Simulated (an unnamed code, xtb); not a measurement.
Breaking the B1–H2 bond in CH7BO (SMILES BC.O) (multiplicity 1 held, fragments rigid). Energies count from the point at 1.203 Å.
Geometry at that point (charge 0, multiplicity 1):
```xyz
10

B      0.6723    -0.2446    -0.2317
H      1.3179    -0.9794     0.4684
H      1.3260     0.5245    -0.8949
C     -0.6425    -0.8307    -0.9008
H     -1.2709    -0.0731    -1.3842
H     -1.2691    -1.3956    -0.2049
H     -0.3490    -1.5258    -1.6952
O      0.0480     0.8538     1.0272
H     -0.4528     1.5601     0.5970
H      0.8072     1.2659     1.4600
```

```tsv
level	energy at R = 3.849 Å (kJ/mol)	cost
GFN2-xTB	477.8	-
R-HF/cc-pVDZ	646.5	-
U-HF/cc-pVDZ	363.3	-
R-MP2/cc-pVDZ	585.0	-
U-MP2/cc-pVDZ	432.2	-
R-SCS-MP2/cc-pVDZ	570.8	-
U-SCS-MP2/cc-pVDZ	441.7	-
R-CCSD/cc-pVDZ	478.9	-
U-CCSD/cc-pVDZ	442.0	-
R-CCSD(T)/cc-pVDZ	371.6	-
U-CCSD(T)/cc-pVDZ	443.0	-
CASSCF(2,2)/cc-pVDZ	397.3	-
SC-NEVPT2 on CASSCF(2,2)/cc-pVDZ	425.5	×1
FIC-NEVPT4(SD) on CASSCF(2,2)/cc-pVDZ	437.3	×1
FIC-MRCISD on CASSCF(2,2)/cc-pVDZ	431.6	-
FIC-MRCISD+Q on CASSCF(2,2)/cc-pVDZ	438.6	×2
```

The rows run from 363.3 (U-HF/cc-pVDZ) to 646.5 kJ/mol (R-HF/cc-pVDZ). In cc-pVDZ the value moves U-HF 363.3, U-MP2 432.2, U-CCSD 442.0, U-CCSD(T) 443.0, a shift of 79.6 from U-HF to U-CCSD(T). At this stretch restricted coupled cluster breaks down: R-CCSD ends too high (478.9 kJ/mol) and R-CCSD(T) falls too low (371.6), against 443.0 for U-CCSD(T) and 438.6 for FIC-MRCISD+Q, which is a failure of the method on a closed-shell reference and not the bond's true energy.

R- and RO- levels are restricted; in cc, def2 and unpolarised 6-31G sets they are followed outwards from rest. Unrestricted levels (U-) break spin symmetry where that is lower. Active spaces are followed from a long bond inwards. Levels need not reach the same state.

Correlated levels freeze the cores.

Doubts at one or more of the structures used: a restricted determinant that unrestricted orbitals would lower (R-HF/cc-pVDZ, R-MP2/cc-pVDZ, R-SCS-MP2/cc-pVDZ, R-CCSD/cc-pVDZ, R-CCSD(T)/cc-pVDZ); a spin-contaminated determinant (U-HF/cc-pVDZ, U-MP2/cc-pVDZ, U-SCS-MP2/cc-pVDZ, U-CCSD/cc-pVDZ, U-CCSD(T)/cc-pVDZ); other coupled-cluster roots lie near (R-CCSD/cc-pVDZ, R-CCSD(T)/cc-pVDZ); T1 above 0.05 (R-CCSD/cc-pVDZ, R-CCSD(T)/cc-pVDZ); the program's own flag: other amplitudes (U-CCSD/cc-pVDZ, U-CCSD(T)/cc-pVDZ).

Codes used: unnamed code (Gaussian orbitals); xtb for the GFN methods. Each number belongs to the level named beside it. The GFN methods have no spin term and hold the electronic entropy of 300 K.

Costs are rough ratios of core time to SC-NEVPT2 on CASSCF(2,2)/cc-pVDZ (about 3 s over the structures, on one shared machine); a dash marks a level with no comparable run of its own.

The unnamed code is an electronic-structure program.
